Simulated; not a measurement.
Values are calculated unless marked as measured or tabulated.
Coulomb parameter of the 5f shell of the berkelium ion Bk+ in the model configuration [Rn] 5f9 7s1, as a second difference U = [E(n + 0.25) + E(n - 0.25) - 2 E(n)] / (0.25)^2 with all orbitals relaxed. "Bare": the charge of the atom changes with n. "Screened": the 7s shell takes up the change at fixed total charge, which measures U(5f,5f) + U(7s,7s) - 2 U(5f,7s). Level of theory: Dirac Kohn-Sham, PBE, spin-unpolarised, spherical densities, point nucleus; open shells are shared between the two j in proportion to 2j + 1 (a radial shooting solver on a logarithmic mesh with Libxc functionals).

\begin{tabular}{lrr}
case & configuration & E - E(n) (eV) \\ \hline
start & [Rn] 5f9 7s1 & 0.000 \\
bare +0.25 & [Rn] 5f9.25 7s1 & -2.121 \\
bare -0.25 & [Rn] 5f8.75 7s1 & 2.864 \\
screened +0.25 & [Rn] 5f9.25 7s0.75 & -0.064 \\
screened -0.25 & [Rn] 5f8.75 7s1.25 & 0.282 \\
\end{tabular}

U(bare) = 11.884 eV, U(screened by 7s) = 3.493 eV.

Cost: 5 timed runs behind this took 0.2 to 0.22 s of wall time each (median 0.21 s), on one thread (processor not recorded).
